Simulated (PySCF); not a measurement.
Q: What does the PBE0-D3(BJ)/def2-SVP structure of Ga(NCMe)F3, `CC#[N]->[Ga]([F])([F])[F]` look like in three dimensions?

A: 
```
atom  x, y, z in Å
Ga1   -0.0113   -0.0141   -2.4036
N2     0.0355   -0.0038   -0.3472
C3     0.0353   -0.0039    0.8024
C4     0.0319   -0.0020    2.2462
H5    -1.0043   -0.0556    2.6099
H6     0.5001    0.9218    2.6149
H7     0.5941   -0.8704    2.6180
F8     1.7018   -0.0194   -2.7589
F9    -0.8772    1.4781   -2.6977
F10   -0.8812   -1.5073   -2.6796
```

Any rigid rotation of these coordinates is as good. Atoms count from 1 in this order. Ga1 (gallium bonded to 3 F and N) is distorted tetrahedral (angles from 100.0° to 117.1°). All 3 F–Ga bonds measure 1.750 Å.

Bonds between heavy atoms (Å): Ga1–N2 2.057, Ga1–F8 1.750, Ga1–F9 1.750, Ga1–F10 1.750, N2–C3 1.150, C3–C4 1.444.

Method: PBE0-D3(BJ)/def2-SVP geometry optimisation, gas phase in PySCF 2.14.0.

Point group: near C3v, missed by 0.10 Å at most; the miss may be what the optimiser left on a soft mode (C3 holds within 0.08 Å). Whether it is a minimum is left open (no frequencies).

The PBE0-D3(BJ)/def2-SVP geometry optimisation behind this (10 atoms in its input) took 56 s of wall time on one thread of Arm Neoverse V1, with a peak memory of 0.48 GiB. The host was shared with other jobs, which can slow a run.
